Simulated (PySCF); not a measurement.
Compound: ZnMe2(NMe3)2, C₈H₂₄N₂Zn (singlet state).
Bonds: Zn1–C2, Zn1–C6, Zn1–N10, Zn1–N23, N10–C11, N10–C12, N10–C13, N23–C24, N23–C25, N23–C26. Hydrogens: H3, H4, H5 on C2; H7, H8, H9 on C6; H14, H15, H16 on C11; H17, H18, H19 on C12; H20, H21, H22 on C13; H27, H28, H29 on C24; H30, H31, H32 on C25; H33, H34, H35 on C26.

Method: PBE0-D3(BJ)/def2-SVP geometry optimisation, gas phase (PySCF); density fitting, grid level 1; the optimiser is geomeTRIC in internal coordinates, started from a GFN2-xTB structure with every atom displaced at random (about 0.03 Å).

Step 0: E = -60050.2058 eV
```
atom  x, y, z in Å  |  force x, y, z in eV/Å
Zn1     1.0392   -0.0776    0.7464   -0.463   0.540   0.208
C2      0.2620   -0.0403    2.6678    5.391  -0.614  -2.147
H3      0.4467   -0.9689    3.1585    0.433  -1.150   0.698
H4     -0.6994    0.1104    2.7347   -6.184   0.951   0.102
H5      0.7148    0.7402    3.2505    0.690   0.657   0.538
C6      2.6290    0.0407   -0.4934    0.042  -0.441   0.934
H7      3.2065    0.9664   -0.4320   -0.007   0.508   0.163
H8      2.4535   -0.1146   -1.5522   -0.228  -0.240  -0.628
H9      3.3576   -0.7260   -0.1575   -0.086  -0.053  -0.202
N10    -0.2958    1.9117   -0.1676   -0.898   0.699  -1.480
C11    -1.7548    1.7908   -0.0146    1.367   2.073   0.197
C12     0.2154    3.0300    0.6330   -2.026  -0.696  -1.235
C13    -0.0450    2.1893   -1.6236    3.196  -5.588   3.360
H14    -2.3004    2.7299   -0.3173    0.298  -0.388   0.279
H15    -1.9747    1.5522    1.0001   -0.421  -0.239   1.207
H16    -2.0980    1.0236   -0.6353   -0.717  -1.645  -1.214
H17    -0.0380    2.8771    1.6510   -0.229  -0.300   1.445
H18     1.2514    3.1166    0.5329    2.152   0.078  -0.221
H19    -0.2584    3.9590    0.3121   -0.130   0.620  -0.113
H20     1.0440    2.2538   -1.6879    0.308  -0.116  -0.377
H21    -0.3588    1.3273   -2.2298   -0.058   0.037   0.077
H22    -0.3974    3.0248   -1.9956   -2.636   5.059  -1.780
N23    -0.2441   -1.8927   -0.2823   -1.685  -1.161   3.932
C24    -1.5261   -2.1647    0.4740    1.477  -0.778  -0.334
C25    -0.4762   -1.8442   -1.6324   -4.346   1.724  -2.662
C26     0.6242   -2.9885    0.0176    1.588  -0.730   0.054
H27    -2.0067   -3.1545    0.2058    0.268   0.870  -0.348
H28    -2.1728   -1.3213    0.3645   -0.901   0.647  -0.275
H29    -1.2977   -2.2692    1.5334    0.246   0.223   0.341
H30    -1.2488   -0.9539   -1.8652    1.509  -1.817   0.364
H31     0.3887   -1.5969   -2.1541    2.081   0.484  -1.248
H32    -0.9330   -2.7708   -2.1124    0.348   0.492   0.563
H33     1.5879   -2.8045   -0.4855    0.035  -0.166  -0.039
H34     0.8747   -3.1121    1.0918   -0.379   0.319  -0.212
H35     0.2316   -3.9635   -0.3515   -0.035   0.140   0.048
```

Step 1: E = -60051.8988 eV
```
atom  x, y, z in Å  |  force x, y, z in eV/Å
Zn1     0.9262   -0.0382    0.6709   -0.246   0.262   0.042
C2      0.2261   -0.0167    2.5588    0.516  -0.134  -0.329
H3      0.4484   -0.9749    3.0608   -0.071   0.014   0.103
H4     -0.8499    0.1630    2.6456   -0.310   0.032   0.074
H5      0.7457    0.7650    3.1390   -0.047  -0.003   0.075
C6      2.5345    0.0603   -0.5085    0.224  -0.204   0.213
H7      3.0919    1.0100   -0.4105   -0.096   0.044  -0.002
H8      2.3685   -0.0982   -1.5868   -0.036  -0.025  -0.064
H9      3.2550   -0.7157   -0.1795   -0.024   0.038  -0.136
N10    -0.2796    1.8528   -0.1731   -0.296   0.495  -0.401
C11    -1.7246    1.7364    0.0042    0.295   0.039  -0.088
C12     0.2198    2.9626    0.6305   -0.116  -0.250   0.073
C13     0.0337    2.1083   -1.5838    0.340  -0.595   0.586
H14    -2.2510    2.6733   -0.2789    0.016  -0.046   0.035
H15    -1.9585    1.5039    1.0523    0.022  -0.040  -0.007
H16    -2.1084    0.9323   -0.6367   -0.065  -0.082   0.010
H17    -0.0402    2.7936    1.6840    0.110  -0.023   0.056
H18     1.3106    3.0245    0.5314    0.084   0.012   0.058
H19    -0.2255    3.9305    0.3194    0.030  -0.021  -0.048
H20     1.1261    2.1703   -1.7117   -0.109   0.011   0.042
H21    -0.3154    1.2614   -2.1883   -0.081   0.056  -0.124
H22    -0.4223    3.0433   -1.9308   -0.202   0.260  -0.207
N23    -0.2459   -1.8912   -0.2187   -0.272  -0.205   0.676
C24    -1.5031   -2.1188    0.5078    0.677  -0.068  -0.078
C25    -0.4922   -1.7602   -1.6235   -0.406   0.274  -0.907
C26     0.6776   -2.9845    0.0430    0.303  -0.048  -0.089
H27    -1.9839   -3.0524    0.1554   -0.198   0.093  -0.054
H28    -2.1681   -1.2556    0.3807   -0.101  -0.068  -0.030
H29    -1.2828   -2.2396    1.5773   -0.028   0.126  -0.005
H30    -1.2103   -0.9449   -1.8348    0.106  -0.083   0.222
H31     0.4224   -1.5086   -2.1785    0.137  -0.085   0.132
H32    -0.9378   -2.6748   -2.0791    0.138  -0.001   0.125
H33     1.6471   -2.8033   -0.4509   -0.145   0.091  -0.013
H34     0.8780   -3.0764    1.1203   -0.092   0.082   0.029
H35     0.2889   -3.9583   -0.3233   -0.059   0.051   0.030
```

Step 2: E = -60051.9753 eV
```
atom  x, y, z in Å  |  force x, y, z in eV/Å
Zn1     0.8926   -0.0188    0.6628   -0.073   0.104  -0.057
C2      0.2161   -0.0124    2.5478    0.145  -0.061  -0.073
H3      0.4249   -0.9720    3.0563   -0.045   0.035   0.033
H4     -0.8675    0.1738    2.6472   -0.022  -0.001   0.046
H5      0.7363    0.7613    3.1403   -0.050  -0.014   0.047
C6      2.5119    0.0559   -0.5118    0.113  -0.120   0.085
H7      3.0559    1.0137   -0.4156   -0.030   0.008  -0.012
H8      2.3360   -0.0967   -1.5919   -0.028   0.005  -0.005
H9      3.2386   -0.7197   -0.2040    0.011   0.029  -0.050
N10    -0.2898    1.8325   -0.1923   -0.111   0.160  -0.054
C11    -1.7246    1.7097   -0.0068    0.067  -0.062   0.036
C12     0.2344    2.9065    0.6410   -0.023  -0.032  -0.005
C13     0.0356    2.0733   -1.5894    0.112  -0.109   0.156
H14    -2.2600    2.6451   -0.2688   -0.015   0.011  -0.005
H15    -1.9394    1.4639    1.0431   -0.020  -0.018  -0.027
H16    -2.1205    0.9040   -0.6439    0.006   0.021   0.028
H17    -0.0115    2.7196    1.6966    0.029  -0.044  -0.048
H18     1.3293    2.9558    0.5432   -0.021  -0.027   0.004
H19    -0.1913    3.8902    0.3503    0.031  -0.023   0.004
H20     1.1266    2.1269   -1.7042   -0.011   0.020  -0.023
H21    -0.3215    1.2378   -2.2074   -0.034   0.030  -0.024
H22    -0.4156    3.0160   -1.9561   -0.024   0.020  -0.063
N23    -0.2482   -1.8660   -0.2115   -0.103  -0.069   0.180
C24    -1.4891   -2.0932    0.5137    0.157   0.020  -0.018
C25    -0.4888   -1.7254   -1.6277    0.084   0.002  -0.292
C26     0.6919   -2.9437    0.0437    0.079  -0.012  -0.007
H27    -1.9980   -3.0151    0.1678   -0.056  -0.002  -0.008
H28    -2.1620   -1.2367    0.3757   -0.060  -0.020   0.008
H29    -1.2742   -2.1897    1.5862   -0.024   0.040  -0.003
H30    -1.2019   -0.9140   -1.8173   -0.073   0.095   0.025
H31     0.4493   -1.4788   -2.1489   -0.035  -0.021   0.056
H32    -0.9102   -2.6484   -2.0793    0.023  -0.013   0.029
H33     1.6450   -2.7387   -0.4643   -0.011   0.022   0.003
H34     0.8871   -3.0173    1.1231    0.013   0.010   0.009
H35     0.3038   -3.9204   -0.3135    0.000   0.014   0.027
```

**Question.** Estimate the geometry and energy of step 3. (The exact step hangs on the optimiser's Hessian estimate; all steps are aligned on step 2, rigid shifts and turns removed.)

**Answer.** E = -60051.9895 eV, largest force 0.082 eV/Å
```
atom  x, y, z in Å  |  force x, y, z in eV/Å
Zn1     0.8942   -0.0127    0.6631   -0.049   0.024  -0.038
C2      0.2225   -0.0160    2.5519   -0.015  -0.003  -0.008
H3      0.4145   -0.9770    3.0636   -0.003   0.001  -0.001
H4     -0.8628    0.1760    2.6568    0.051  -0.007   0.003
H5      0.7367    0.7492    3.1606   -0.013  -0.005   0.019
C6      2.5207    0.0443   -0.5094    0.002  -0.029   0.011
H7      3.0535    1.0090   -0.4222    0.005  -0.001  -0.003
H8      2.3306   -0.1047   -1.5885   -0.015   0.001   0.011
H9      3.2569   -0.7259   -0.2167    0.015   0.010   0.001
N10    -0.3039    1.8251   -0.2055    0.038  -0.007   0.045
C11    -1.7343    1.6985   -0.0109   -0.002  -0.045  -0.013
C12     0.2398    2.8743    0.6407    0.025   0.023   0.017
C13     0.0334    2.0612   -1.5961   -0.062   0.027  -0.045
H14    -2.2763    2.6337   -0.2610   -0.006   0.010  -0.004
H15    -1.9447    1.4397    1.0367    0.006   0.002  -0.011
H16    -2.1327    0.8960   -0.6499    0.003   0.024   0.003
H17     0.0009    2.6653    1.6926    0.002   0.000  -0.011
H18     1.3351    2.9033    0.5384   -0.019  -0.005  -0.002
H19    -0.1664    3.8715    0.3713    0.006  -0.008   0.009
H20     1.1241    2.1084   -1.7103    0.006   0.005   0.003
H21    -0.3324    1.2330   -2.2191   -0.005   0.001  -0.009
H22    -0.4113    3.0062   -1.9764    0.030  -0.041   0.018
N23    -0.2590   -1.8498   -0.2113    0.026   0.012  -0.014
C24    -1.4957   -2.0800    0.5119   -0.030   0.013  -0.012
C25    -0.4902   -1.7056   -1.6359    0.042   0.021   0.039
C26     0.7016   -2.9101    0.0512   -0.061   0.001  -0.011
H27    -2.0077   -3.0058    0.1773    0.019  -0.019   0.010
H28    -2.1837   -1.2360    0.3641    0.003   0.004  -0.010
H29    -1.2868   -2.1543    1.5870   -0.002  -0.005   0.004
H30    -1.2101   -0.8935   -1.8188    0.021  -0.036  -0.012
H31     0.4554   -1.4536   -2.1381   -0.040   0.013   0.002
H32    -0.8950   -2.6346   -2.0874   -0.018   0.001  -0.013
H33     1.6464   -2.6910   -0.4644    0.012   0.007   0.003
H34     0.9015   -2.9689    1.1308    0.017   0.013   0.005
H35     0.3262   -3.8961   -0.2925    0.012  -0.003   0.013
```

The energy changes by -0.0143 eV. The first-order estimate −F·Δx gives -0.0261 eV and the mean of the old and new forces, exact on a quadratic surface, -0.0136 eV. The step makes an angle of 76° with the force vector and moves no atom by more than 0.056 Å.

What follows is the cost of the whole optimisation. Time: 8.3 min wall, 18 min CPU; peak memory 2.5 GiB. Hardware: an Intel Xeon Platinum 8259CL at 2.50 GHz with 2 threads, no GPU, shared host.
